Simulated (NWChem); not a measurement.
System: C3H3FO; SMILES FC1=CCO1

The following NWChem deck was run.

```
start job
memory heap 200 mb stack 900 mb global 1100 mb
geometry units angstroms noautosym nocenter noautoz
  F     -0.061415    -1.762917     0.000000
  C      0.088968    -0.457301     0.000000
  C      1.079429     0.439122     0.000000
  C     -0.035253     1.464966     0.000000
  O     -1.017618     0.339084     0.000000
  H      2.155469     0.448407     0.000000
  H     -0.177493     2.062610    -0.903676
  H     -0.177493     2.062610     0.903676
end
basis spherical
  * library 6-31g*
end
dft
  xc hfexch
  iterations 150
  mulliken
end
task dft energy
esp
  recalculate
  probe 0.07
  range 0.3
  factor 1.0
  spacing 0.02
end
task esp
```

Excerpt of the output:

```
             Northwest Computational Chemistry Package (NWChem) 7.3.0
             --------------------------------------------------------

                             Geometry "geometry" -> ""
                             -------------------------

 Output coordinates in angstroms (scale by  1.889725989 to convert to a.u.)

  No.       Tag          Charge          X              Y              Z
 ---- ---------------- ---------- -------------- -------------- --------------
    1 F                    9.0000    -0.06141500    -1.76291700     0.00000000
    2 C                    6.0000     0.08896800    -0.45730100     0.00000000
    3 C                    6.0000     1.07942900     0.43912200     0.00000000
    4 C                    6.0000    -0.03525300     1.46496600     0.00000000
    5 O                    8.0000    -1.01761800     0.33908400     0.00000000
    6 H                    1.0000     2.15546900     0.44840700     0.00000000
    7 H                    1.0000    -0.17749300     2.06261000    -0.90367600
    8 H                    1.0000    -0.17749300     2.06261000     0.90367600

 Effective nuclear repulsion energy (a.u.)     169.6654122428

  xc_inp: hfexch multiplicative factor not found.

                                 NWChem DFT Module
                                 -----------------

 Summary of "ao basis" -> "ao basis" (spherical)
 ------------------------------------------------------------------------------
       Tag                 Description            Shells   Functions and Types
 ---------------- ------------------------------  ------  ---------------------
 F                           6-31g*                  6       14   3s2p1d
 C                           6-31g*                  6       14   3s2p1d
 O                           6-31g*                  6       14   3s2p1d
 H                           6-31g*                  2        2   2s

            General Information
            -------------------
          SCF calculation type: DFT
          Wavefunction type:  closed shell.
          No. of atoms     :     8
          No. of electrons :    38
           Alpha electrons :    19
            Beta electrons :    19
          Charge           :     0
          Spin multiplicity:     1
          Use of symmetry is: off; symmetry adaption is: off
          Maximum number of iterations: 150
          AO basis - number of functions:    76
                     number of shells:    36
          Convergence on energy requested:  1.00D-06
          Convergence on density requested:  1.00D-05
          Convergence on gradient requested:  5.00D-04

              XC Information
              --------------
                     Hartree-Fock (Exact) Exchange  1.000

      Superposition of Atomic Density Guess
      -------------------------------------

 Sum of atomic energies:        -288.60214432

      Non-variational initial energy
      ------------------------------

 Total energy =    -291.146413
 1-e energy   =    -732.499617
 2-e energy   =     271.687791
 HOMO         =      -0.227842
 LUMO         =       0.118694

     ---------------------------------------------
      Total Density - Mulliken Population Analysis
     ---------------------------------------------

    Atom       Charge   Shell Charges
 -----------   ------   -------------------------------------------------------
    1 F    9     9.41   2.00  0.94  3.37  1.01  2.09  0.01
    2 C    6     4.92   2.00  0.66  1.43  0.35  0.38  0.11
    3 C    6     6.62   2.00  0.74  2.08  0.62  1.15  0.03
    4 C    6     5.94   2.00  0.70  1.72  0.59  0.87  0.06
    5 O    8     8.73   2.00  0.93  2.97  0.96  1.84  0.03
    6 H    1     0.76   0.45  0.31
    7 H    1     0.81   0.48  0.32
    8 H    1     0.81   0.48  0.32

   convergence    iter        energy       DeltaE   RMS-Dens  Diis-err
 ---------------- ----- ----------------- --------- --------- ---------
 d= 0,ls=0.0,diis     1   -289.4716948657 -4.59D+02  7.35D-03  7.11D-01
 d= 0,ls=0.0,diis     2   -289.5415794674 -6.99D-02  2.77D-03  1.82D-01
 d= 0,ls=0.0,diis     3   -289.5594158629 -1.78D-02  9.01D-04  7.26D-03
 d= 0,ls=0.0,diis     4   -289.5605429260 -1.13D-03  2.52D-04  4.21D-04
 d= 0,ls=0.0,diis     5   -289.5606211610 -7.82D-05  1.04D-04  7.06D-05
  Resetting Diis
 d= 0,ls=0.0,diis     6   -289.5606352992 -1.41D-05  5.25D-05  6.73D-06
 d= 0,ls=0.0,diis     7   -289.5606379352 -2.64D-06  1.66D-05  1.69D-06
 d= 0,ls=0.0,diis     8   -289.5606382931 -3.58D-07  7.81D-06  4.44D-07

         Total DFT energy =     -289.560638293058
      One electron energy =     -734.043794474863
           Coulomb energy =      309.744785112181
    Exchange-Corr. energy =      -34.927041173182
 Nuclear repulsion energy =      169.665412242806

 Numeric. integr. density =        0.000000000000

                       DFT Final Molecular Orbital Analysis
                       ------------------------------------

 Vector   17  Occ=2.000000D+00  E=-5.224080D-01
              MO Center=  8.4D-02,  6.9D-01, -2.5D-15, r^2= 2.2D+00
   Bfn.  Coefficient  Atom+Function         Bfn.  Coefficient  Atom+Function
  ----- ------------  ---------------      ----- ------------  ---------------
    59      0.369233  5 O  px                45     -0.317261  4 C  px
    63      0.284104  5 O  px                31      0.264524  3 C  px
    32     -0.213300  3 C  py                71      0.148876  6 H  s
    49     -0.139040  4 C  px                46      0.132804  4 C  py
    72      0.133352  6 H  s                 35      0.109272  3 C  px

 Vector   18  Occ=2.000000D+00  E=-5.076164D-01
              MO Center= -5.3D-01,  8.3D-01,  2.0D-15, r^2= 2.0D+00
   Bfn.  Coefficient  Atom+Function         Bfn.  Coefficient  Atom+Function
  ----- ------------  ---------------      ----- ------------  ---------------
    61      0.470093  5 O  pz                65      0.366973  5 O  pz
    47     -0.288823  4 C  pz                73      0.176011  7 H  s
    75     -0.176011  8 H  s                 74      0.160810  7 H  s
    76     -0.160810  8 H  s                 19      0.148140  2 C  pz
     5     -0.136140  1 F  pz                51     -0.130836  4 C  pz

 Vector   19  Occ=2.000000D+00  E=-3.515103D-01
              MO Center=  4.9D-01,  1.8D-01,  1.1D-15, r^2= 1.9D+00
   Bfn.  Coefficient  Atom+Function         Bfn.  Coefficient  Atom+Function
  ----- ------------  ---------------      ----- ------------  ---------------
    33      0.417924  3 C  pz                37      0.385130  3 C  pz
    19      0.311511  2 C  pz                61     -0.265245  5 O  pz
    65     -0.240071  5 O  pz                23      0.186753  2 C  pz
     5     -0.145678  1 F  pz                 9     -0.134161  1 F  pz
    74      0.080554  7 H  s                 76     -0.080554  8 H  s

 Vector   20  Occ=0.000000D+00  E= 2.010208D-01
              MO Center=  3.7D-01,  4.2D-02, -1.8D-14, r^2= 2.4D+00
   Bfn.  Coefficient  Atom+Function         Bfn.  Coefficient  Atom+Function
  ----- ------------  ---------------      ----- ------------  ---------------
    23      0.710757  2 C  pz                37     -0.603388  3 C  pz
    19      0.492104  2 C  pz                74     -0.357678  7 H  s
    76      0.357678  8 H  s                 33     -0.303166  3 C  pz
    51     -0.222591  4 C  pz                65     -0.214922  5 O  pz
     9     -0.209737  1 F  pz                 5     -0.176526  1 F  pz

 Vector   21  Occ=0.000000D+00  E= 2.549764D-01
              MO Center= -1.2D-01,  1.8D+00,  9.1D-14, r^2= 3.4D+00
   Bfn.  Coefficient  Atom+Function         Bfn.  Coefficient  Atom+Function
  ----- ------------  ---------------      ----- ------------  ---------------
    48      1.972166  4 C  s                 74     -1.285108  7 H  s
    76     -1.285108  8 H  s                 50      0.738146  4 C  py
    62      0.461136  5 O  s                 36     -0.377913  3 C  py
    49      0.349492  4 C  px                34     -0.266406  3 C  s
    20     -0.253063  2 C  s                 63      0.221566  5 O  px

 Vector   22  Occ=0.000000D+00  E= 2.730451D-01
              MO Center=  6.3D-02,  1.4D+00,  2.6D-14, r^2= 3.1D+00
   Bfn.  Coefficient  Atom+Function         Bfn.  Coefficient  Atom+Function
  ----- ------------  ---------------      ----- ------------  ---------------
    48      1.205173  4 C  s                 49     -0.912268  4 C  px
    20     -0.812897  2 C  s                 35     -0.800133  3 C  px
    62     -0.790846  5 O  s                 72      0.707164  6 H  s
    74     -0.604435  7 H  s                 76     -0.604435  8 H  s
    34      0.559346  3 C  s                 22     -0.486513  2 C  py

     ---------------------------------------------
      Total Density - Mulliken Population Analysis
     ---------------------------------------------

    Atom       Charge   Shell Charges
 -----------   ------   -------------------------------------------------------
    1 F    9     9.38   2.00  0.93  3.29  1.05  2.09  0.02
    2 C    6     5.16   2.00  0.67  1.79  0.27  0.30  0.14
    3 C    6     6.44   2.00  0.65  2.03  0.60  1.12  0.04
    4 C    6     5.97   2.00  0.67  1.93  0.54  0.75  0.08
    5 O    8     8.66   2.00  0.90  2.85  1.03  1.85  0.04
    6 H    1     0.78   0.51  0.26
    7 H    1     0.80   0.53  0.27
    8 H    1     0.80   0.53  0.27

     -------------------------------------------
      Total Density - Lowdin Population Analysis
     -------------------------------------------

    Atom       Charge   Shell Charges
 -----------   ------   -------------------------------------------------------
    1 F    9     9.11   1.99  0.92  3.17  0.80  2.18  0.04
    2 C    6     5.73   1.99  0.50  1.61  0.34  0.99  0.30
    3 C    6     6.30   1.99  0.52  1.89  0.43  1.39  0.09
    4 C    6     6.00   1.99  0.54  1.75  0.42  1.17  0.14
    5 O    8     8.28   1.99  0.86  2.74  0.68  1.95  0.07
    6 H    1     0.84   0.48  0.36
    7 H    1     0.87   0.51  0.36
    8 H    1     0.87   0.51  0.36

     Multipole analysis of the density
     ---------------------------------

     L   x y z        total         alpha         beta         nuclear
     -   - - -        -----         -----         ----         -------
     0   0 0 0     -0.000000    -19.000000    -19.000000     38.000000

     1   1 0 0      0.662274      0.420268      0.420268     -0.178262
     1   0 1 0      0.714953      0.262265      0.262265      0.190424
     1   0 0 1      0.000000      0.000000      0.000000      0.000000

     2   2 0 0    -21.239954    -46.461539    -46.461539     71.683123
     2   1 1 0      0.273451     -1.181569     -1.181569      2.636589
     2   1 0 1      0.000000      0.000000      0.000000      0.000000
     2   0 2 0    -19.115653   -103.992776   -103.992776    188.869899
     2   0 1 1      0.000000      0.000000      0.000000      0.000000
     2   0 0 2    -20.850318    -13.341398    -13.341398      5.832479

                     NWChem Electrostatic Potential Fit Module
                     -----------------------------------------

 Atom parameters

 Number of atoms is                                    8
 Number of basis functions is                         76

 Grid parameters

 Maximum number of grid points is                  34073
 Number of grid points is                          34072
 Grid range                                     0.300000 nm
 Grid spacing                                   0.020000 nm
 Probe radius                                   0.070000 nm
 Atom radius factor                             1.000000

 Atomic radii

    1    0.100000
    6    0.147000
    8    0.136000
    9    0.128000
 FASTESP  F
  using M.O. file = ./job.movecs

    Atom              Coordinates                           Charge

                                                  ESP

    1 F    -0.006142   -0.176292    0.000000   -0.210639
    2 C     0.008897   -0.045730    0.000000    0.693972
    3 C     0.107943    0.043912    0.000000   -0.722911
    4 C    -0.003525    0.146497    0.000000    0.501896
    5 O    -0.101762    0.033908    0.000000   -0.508238
    6 H     0.215547    0.044841    0.000000    0.260959
    7 H    -0.017749    0.206261   -0.090368   -0.007591
    8 H    -0.017749    0.206261    0.090368   -0.007447
                                            ------------
                                                0.000000

 Dipole moment                                  0.995412

 Quadrupole moment Qxx                         -3.173000
                   Qyy                          2.601448
                   Qzz                          0.571552

 RMS deviation kJ/mol                           0.066040

 RRMS %                                        28.833674
```

Level: Hartree-Fock/6-31G* (spherical d). Structure relaxed at the B3LYP/6-31G* (spherical d) level.
